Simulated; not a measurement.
Saddle point of C3H8Si, closed shell (CH₆Si ([CH3][SiH3]) + C₂H₂ (C#C) → C₃H₈Si (CC=C[SiH3]); bonds formed: Si1–C6, C2–C7; bonds broken: Si1–C2), PBE0-D4/def2-TZVP structure:

| atom | x (Å) | y (Å) | z (Å) |
| --- | --- | --- | --- |
| Si1 | -0.6868 | 0.4375 | 0.7375 |
| C2 | 0.1544 | -1.2635 | 0.0025 |
| H3 | -1.7652 | 0.2830 | -0.3088 |
| H4 | -1.6812 | 0.4746 | 1.8917 |
| H5 | 0.5136 | 0.5655 | 1.6456 |
| C6 | 0.3101 | 1.5374 | -0.5838 |
| C7 | 0.8101 | 0.4648 | -1.0117 |
| H8 | -0.4454 | -1.7782 | 0.7764 |
| H9 | -0.1845 | -1.6765 | -0.9462 |
| H10 | 1.1905 | -1.5061 | 0.2332 |
| H11 | 0.3533 | 2.5934 | -0.7867 |
| H12 | 1.4311 | -0.1318 | -1.6496 |

Energies are electronic, without zero-point energy. Barriers and step energies count from the start structure reached by relaxing down the imaginary mode; all methods use the PBE0-D4 structures, on which another method's saddle can fall below an end. Program: an electronic-structure code. Basis: def2-TZVPP, with def2-QZVPP for the basis limit. Cores are frozen in the correlated methods. B3LYP uses VWN-RPA correlation. Extrapolation: Hartree–Fock as exp(−7.88 √X), correlation as X^−2.97.

| method | barrier (eV) | step energy (eV) |
| --- | --- | --- |
| SPW92 | 2.118 | -2.067 |
| PBE-D4 | 2.523 | -1.741 |
| BLYP-D4 | ? | -1.516 |
| r2SCAN-D4 | 2.740 | -1.714 |
| B97M-V | 2.864 | -1.673 |
| PBE0-D4 | 2.761 | -1.819 |
| B3LYP-D4 | 3.072 | -1.598 |
| r2SCAN0-D4 | 2.899 | -1.779 |
| BHLYP-D4 | 3.366 | -1.674 |
| CAM-B3LYP-D4 | 3.212 | -1.625 |
| wB97X-V | ? | -1.683 |
| wB97M-V | 3.035 | -1.586 |
| B2PLYP | 3.218 | -1.491 |
| PBE-QIDH | ? | -1.741 |
| RPA on PBE | 3.143 | -1.506 |
| HF | 4.184 | -1.429 |
| MP2 | 3.212 | -1.495 |
| CCSD | 3.384 | -1.517 |
| CCSD(T) | 3.192 | -1.524 |

Question: Fill in the withheld barriers. (Judge from chemistry; the value comes from the calculation.)

Answer: Computed: wB97X-V 3.109; PBE-QIDH 3.012; BLYP-D4 2.898 eV. Each is the energy of the saddle less that of the start structure, by the same method.

For comparison, the barrier by CCSD(T) at an estimated basis limit (MP2 extrapolated from triple and quadruple zeta, plus CCSD(T) − MP2 in triple zeta) is 3.159 eV.

The T1 diagnostic stays at or below 0.022.

Labels in which every atom is bracketed show which atoms are joined, not bond orders.

For scale, one of the runs: CCSD(T)/def2-TZVPP, 247 basis functions (an equivalent command: `dft run in.yaml --threads 4`). The run took 95 s on 4 CPU threads (shared host), with 5 GiB of host memory at its peak.
